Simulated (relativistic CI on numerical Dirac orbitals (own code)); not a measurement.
## What each ingredient does to the levels of U⁴⁴⁺

Base calculation: Dirac-Coulomb-Breit CI, KLI orbitals optimised for each configuration, a model potential for QED, unscaled Slater integrals.

CI space (outside the closed core [Ar] 3d10): 4s²4p⁶4d¹⁰4f², 4s²4p⁶4d⁹4f³, 4s²4p⁶4d¹⁰4f5s, 4s²4p⁵4d¹⁰4f³, 4s²4p⁶4d¹⁰4f5p, 4s²4p⁶4d¹⁰5s², 4s4p⁶4d¹⁰4f³, 4s²4p⁶4d¹⁰4f5d, 4s²4p⁶4d¹⁰5s5p, 4s²4p⁶4d⁹4f²5s, 4s²4p⁶4d¹⁰5p², 4s²4p⁶4d¹⁰5s5d, 4s²4p⁶4d⁹4f5s², 4s²4p⁶4d¹⁰4f5f, 4s²4p⁶4d⁹4f²5p, 4p⁶4d¹⁰4f⁴. Levels of other configurations are missing.

Variants: (1) P86 correlation estimate; (2) only the first 3 configurations; (3) one mean potential for all configurations. Shifts of the energy above 4s²4p⁶4d¹⁰4f² ³H4, in cm⁻¹, for the lowest level and the first level of each name with at least 55 % of one term (blank where a level changes its place among those of its configuration and J or its character, or is not in the variant):

| Level | Base | Δ(1) | Δ(2) | Δ(3) |
| --- | --- | --- | --- | --- |
| 4s²4p⁶4d¹⁰4f² ³H4 | 0 | 0 | 0 | 0 |
| 4s²4p⁶4d¹⁰4f² ³F2 | 36020 | +1 | +1755 | -3 |
| 4s²4p⁶4d¹⁰4f² ³H5 | 114681 | 0 | +27 | -160 |
| 4s²4p⁶4d¹⁰4f² ³P0 | 133910 | +3 | +3624 | -7 |
| 4s²4p⁶4d¹⁰4f² ³F3 | 136290 | +1 | +1153 | -157 |
| 4s²4p⁶4d¹⁰4f² ³P1 | 213414 | +2 | +3935 | -150 |
| 4s²4p⁶4d¹⁰4f² ³F4 | 257740 | 0 | +576 | -320 |
| 4s²4p⁶4d¹⁰4f² ¹S0 | 423565 | +2 | +2500 | -300 |
| 4s²4p⁶4d⁹4f³ ⁵G°2 | 2337647 | +1203 | -1222 | -276 |
| 4s²4p⁶4d⁹4f³ ⁵D°0 | 2421311 | +1203 | -1667 | -68 |

At this charge energies of transitions that change n are usually good to better than 1 %, and those within a shell (Δn = 0) to a few per cent.

Ionisation energy from one configuration of each of the two ions, the ground ones as tabulated or assumed: base 2141.72 eV; P86 correlation estimate 2143.9 eV. The NIST ASD value (theoretical) is 2140 ± 110 eV.

LS names give the leading component of a level, which can be under half, so a name can repeat, a term be missing and a line seem to break the LS rules.

Run times: 4 timed runs behind this took 0.35 to 1.6 s of wall time each, on one thread (processor not recorded).
